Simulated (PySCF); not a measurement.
All values below come from B3LYP-D3(BJ)/def2-TZVP // PBE0-D4/def2-SVP (PySCF 2.14.0). All species are isolated molecules in the gas phase. One relaxed conformer stands for a flexible species; it need not be the lowest. B3LYP has the VWN-RPA correlation part, as in Gaussian. Delta-SCF ions had no search for a lower state. Excitations are Tamm–Dancoff values on a coarser integration grid. The basis has no diffuse functions, so Rydberg states are missing or too high.

Reference species (SMILES): `COC(OC)(OC)OC` (neutral, multiplicity 1).

```json
{
  "HOMO–LUMO gap": "8.83 eV",
  "vertical ionisation energy (Delta-SCF)": "9.73 eV",
  "T1 excitation (TDA)": "7.80 eV"
}
```

Changed species: `COC([SiH3])(OC)OC` (1 of 4 OCH3 replaced by SiH3; the reference has 0 of 4 OCH3 replaced by SiH3).

Task: Give the shifts of the HOMO–LUMO gap, vertical ionisation energy (Delta-SCF) and T1 excitation (TDA).

Result: the HOMO–LUMO gap falls by 1.14 eV, to 7.69 eV; the vertical ionisation energy (Delta-SCF) falls by 0.65 eV, to 9.08 eV; the T1 excitation (TDA) drops by 1.41 eV, to 6.39 eV.
